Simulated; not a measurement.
The numbers below are computed, except where a source is named.
Fm3.75+, 96.25 electrons, occupied as [Xe] 4f14 5d10 5f(up 6, down 6) 6p6 6s(up 0.25, down 0) (fractional occupations, a model configuration).

Code: a radial shooting solver on a logarithmic mesh with Libxc functionals. Model: scalar-relativistic Kohn-Sham, PBE, spin-polarised, spherical densities, finite nucleus; Fermi nuclear charge, rms radius 5.89 fm (estimated from 0.836 A^(1/3) + 0.57 fm).

Energy parts (eV):
total: -943865.60
kinetic: 1153159.61
electron-nucleus: -2425382.40
Hartree: 343296.98
exchange-correlation: -14939.79

Orbitals (lengths in bohr, moments of r in powers of bohr; <r^-3> diverges for s and p1/2):
orbital  occ.  eigenvalue (eV)      <r>  <r^-3>
1s up       1        -142602.3  0.01200       -
1s down     1        -142602.3  0.01200       -
2s up       1        -27590.19  0.05032       -
2s down     1        -27590.18  0.05032       -
2p up       3        -22188.19  0.04811   68330
2p down     3        -22188.18  0.04811   68330
3s up       1        -7176.767   0.1301       -
3s down     1        -7176.755   0.1301       -
3p up       3        -5705.192   0.1364   17130
3p down     3        -5705.179   0.1364   17130
3d up       5        -4588.158   0.1246    1750
3d down     5        -4588.145   0.1246    1750
4s up       1        -1943.305   0.2794       -
4s down     1        -1943.285   0.2794       -
4p up       3        -1464.253   0.3047    4707
4p down     3        -1464.230   0.3047    4707
4d up       5        -1038.621   0.3149   445.5
4d down     5        -1038.596   0.3149   445.5
4f up       7        -608.1171   0.3047   102.8
4f down     7        -608.0928   0.3047   102.8
5s up       1        -477.4508   0.5670       -
5s down     1        -477.4132   0.5670       -
5p up       3        -323.9426   0.6434    1214
5p down     3        -323.9004   0.6434    1214
5d up       5        -178.3524   0.7428   96.45
5d down     5        -178.2797   0.7426   96.51
5f up       6         -45.9057    1.048   12.12
5f down     6         -45.7665    1.048   12.14
6s up    0.25        -100.4760    1.232       -
6s down     0        -100.2666    1.233       -
6p up       3         -63.6867    1.523   198.8
6p down     3         -63.5168    1.524   198.2

The highest occupied level is 5f down at -45.767 eV. The configuration is held as typed, so some empty levels lie below it. Spin moment in Bohr magnetons: 0.25. The spin density at the nucleus is 865.8 e/bohr^3 (1s 2.5, 2s 0.8, 3s 0.4, 4s -0.1, 5s 0.7, 6s 861.5). The electron density at the nucleus is 1.367e+07 e/bohr^3 (large components only).

The run behind this took 0.32 s on one thread (processor not recorded).
